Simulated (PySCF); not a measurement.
Geometry (Å), atoms numbered from 1 in this order:
```xyz
20

Al    0.951    0.079   -2.307
N     1.033   -0.041   -0.315
C    -0.203   -0.020    0.534
C     0.215   -0.054    2.001
C    -0.965    1.263    0.221
C    -1.030   -1.250    0.179
H     1.568   -0.890   -0.109
H     1.648    0.727   -0.029
H     0.791   -0.965    2.234
H    -0.670   -0.044    2.653
H     0.832    0.821    2.264
H    -0.356    2.153    0.449
H    -1.243    1.319   -0.840
H    -1.877    1.311    0.832
H    -1.281   -1.265   -0.890
H    -0.479   -2.177    0.408
H    -1.958   -1.258    0.768
F     2.585   -0.122   -2.598
F     0.343    1.613   -2.581
F    -0.039   -1.185   -2.776
```

A single conformation, no solvent model, non-relativistic Hamiltonian, one averaged value for each set of equivalent atoms. PBE0-D3(BJ)/def2-SVP geometry; σ from GIAO-B3LYP/pcSseg-1 (pcSseg-2 on Al); PySCF 2.14.0 with density-fitted response routines.

References, each an isolated molecule treated in the same way: ¹³C (179.24 ppm) and ¹H (31.38 ppm) vs TMS; [Al(H2O)6]3+ for ²⁷Al (571.15 ppm); NH3 for ¹⁵N (263.54 ppm); ¹⁹F (171.94 ppm) against CFCl3.

```
                             atoms  nucleus  count  δ (ppm)
                             H7/H8       ¹H      2     1.84
                               Al1     ²⁷Al      1        ?
                       F18/F19/F20      ¹⁹F      3   -188.9
                          C4/C5/C6      ¹³C      3     32.0
H9/H10/H11/H12/H13/H14/H15/H16/H17       ¹H      9        ?
                                N2      ¹⁵N      1     87.2
                                C3      ¹³C      1     52.9
```

Fill in the missing shifts.

Answers


- H9/H10/H11/H12/H13/H14/H15/H16/H17: 1.44 ppm, hydrogen on a carbon bonded to C
- Al1: 68.2 ppm, aluminium bonded to 3 F, N

Exchangeable OH/NH protons stand at their gas-phase positions; hydrogen bonding in a real sample shifts them, mostly to higher δ. Shifts are as computed, not scaled to solution data. Of 1328 compounds with measured shifts, 309 miss one by over three times the rms of a fit or turn the order of signals round; such compounds aren't used in these exercises. Signals without a measured value on file couldn't be tested in this way. The averaged H atoms aren't alike in the static structure (σ from 29 to 30 ppm); the average presumes fast exchange among these sites. Unscaled 19F shifts against computed CFCl3 carry errors that often reach 10 to 50 ppm. Experimental scales use liquid or dissolved standards, which lie at an offset from isolated NH3 (liquid NH3: subtract about 20 ppm).

Run time: the B3LYP/pcSseg-1 Al:pcSseg-2 NMR shielding run behind this (20 atoms in its input) needed 22 s on 2 threads of AMD EPYC 7B13, with a peak memory of 2 GiB. The host was shared, so the time is rough.
